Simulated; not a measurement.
Caution: the test for a lower spin-unrestricted solution did not finish.

Cartesian coordinates (Å):
```xyz
37

Si     1.4694     1.5118     1.6238
Si     1.6143     1.5752    -1.4647
Si     1.4817    -1.5868     1.5412
Si     1.6189    -1.5123    -1.5437
Si    -1.6196     1.5103     1.5445
Si    -1.4821     1.5854    -1.5404
Si    -1.6147    -1.5772     1.4653
Si    -1.4699    -1.5133    -1.6233
O     -1.9419    -1.9370    -0.1021
O     -1.8639     0.0458    -1.9768
O     -2.0291    -0.0397     1.8893
O     -1.9475     1.9423    -0.0079
O      0.0819    -1.9083    -1.9757
O     -0.0806    -1.9826     1.8920
O      0.0802     1.9818    -1.8908
O     -0.0826     1.9058     1.9768
O      1.9472    -1.9437     0.0087
O      2.0278     0.0377    -1.8895
O      1.8628    -0.0471     1.9781
O      1.9422     1.9350     0.1026
O      2.3455     2.4711     2.6582
H      3.2947     2.4120     2.5029
O      2.6165     2.5271    -2.3867
H      3.2003     1.9838    -2.9283
O      2.3849    -2.5996     2.5000
H      1.8683    -2.9296     3.2440
O      2.6260    -2.3979    -2.5206
H      2.4268    -3.3406    -2.5042
O     -2.6263     2.3959     2.5218
H     -2.4241     3.3380     2.5089
O     -2.3844     2.5976    -2.5007
H     -1.8623     2.9387    -3.2359
O     -2.6165    -2.5294     2.3875
H     -3.2028    -1.9863     2.9267
O     -2.3459    -2.4706    -2.6595
H     -3.2963    -2.3930    -2.5210
F      0.0003    -0.0005    -0.0003
```
Charge -1, spin multiplicity 1.

Task: Estimate the HOMO and total energy that CAM-B3LYP-D3(BJ)/def2-SVPD // B3LYP-D3(BJ)/def2-SVP run with an electronic-structure code returns for this input.

Result: 
The HOMO is -7.40 eV and the total energy comes out as -3924.8016 Ha.
